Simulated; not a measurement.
`[CH3][Ti]([Cl])([Cl])[Cl]` + `C[SeH]` → `C[Se][Ti]([Cl])([Cl])[Cl]` + CH₄ at 700 K and 1 bar (ligand exchange at a Ti–C bond).

Program: an electronic-structure code. Geometries: PBE0-D4/def2-TZVP. ΔE: electronic, gas phase. CCSD(T)/CBS is the MP2 limit (def2-TZVPP, def2-QZVPP) plus CCSD(T) − MP2 in def2-TZVPP, frozen cores. This one scheme is used for every species. For Se, Ti outer-core shells are correlated without core-valence functions, which leaves a few kJ/mol of doubt a bond. Scalar relativity is left out up to krypton. Each species was taken in one conformer, which may not be the lowest.

```csv
species,CCSD(T)/CBS energy (Eh),H − E (kJ/mol),S (J/(mol·K))
`[CH3][Ti]([Cl])([Cl])[Cl]`,-2268.31189,179.4,486.9
`C[SeH]`,-2441.15625,157.6,325.3
`C[Se][Ti]([Cl])([Cl])[Cl]`,-4669.05809,201.2,572.1
CH₄,-40.46206,145.9,224.0
```

H − E and S are ideal-gas, rigid-rotor, harmonic terms from PBE0-D4/def2-TZVP, for one conformer and one mirror image of each species. 1 Eh = 2625.50 kJ/mol, R = 8.31446 J/(mol·K).

**Question.** By hand: ΔE, ΔH, ΔS and ΔG.

**Answer.** ΔE = (-4669.05809) + (-40.46206) − (-2268.31189) − (-2441.15625) = -0.05201 Eh = -136.6 kJ/mol. Δ(H − E) = 201.2 + 145.9 − 179.4 − 157.6 = 10.1, so ΔH = -126.5 kJ/mol. ΔS = 572.1 + 224.0 − 486.9 − 325.3 = -16.1 J/(mol·K). ΔG = -126.5 − 700 × (-16.1)/1000 = -115.2 kJ/mol.

**Question.** By hand: the equilibrium constant, and the temperature at which ΔG would vanish if ΔH and ΔS stayed fixed.

**Answer.** log₁₀ K = −ΔG/(RT ln 10) = 8.6. ΔG = 0 at ΔH/ΔS = 7857 K, far beyond where these terms or the molecules hold.

ΔH outweighs TΔS. A doubt of 5 kJ/mol in ΔE shifts log₁₀ K by 0.4 here. Other conformers and mirror images would add mixing entropy, several J/(mol·K) or more a flexible species. Modes under 60 cm⁻¹, often nearly free rotors, make the harmonic entropy too high. These are equilibria of isolated gas molecules and say nothing of rates. Largest T1 diagnostic: 0.025 (customary marks: 0.02 for closed shells, 0.045 for open ones).

Wall-clock times of runs on species here (5 to 9 atoms): PBE0-D4/def2-TZVPP single point (4 runs), 0.25 to 12 s each on 2 to 4 threads, plus one NVIDIA H100 GPU for one of the runs; PBE0-D4/def2-TZVP vibrational analysis (4 runs), 1.7 s to 3.2 min each on 2 to 4 threads, plus one NVIDIA H100 GPU for one of the runs. They ran on AMD EPYC 7R13 or AMD EPYC 7R43 (where recorded). Some hosts and some GPUs were shared with other jobs. The program was a development build.
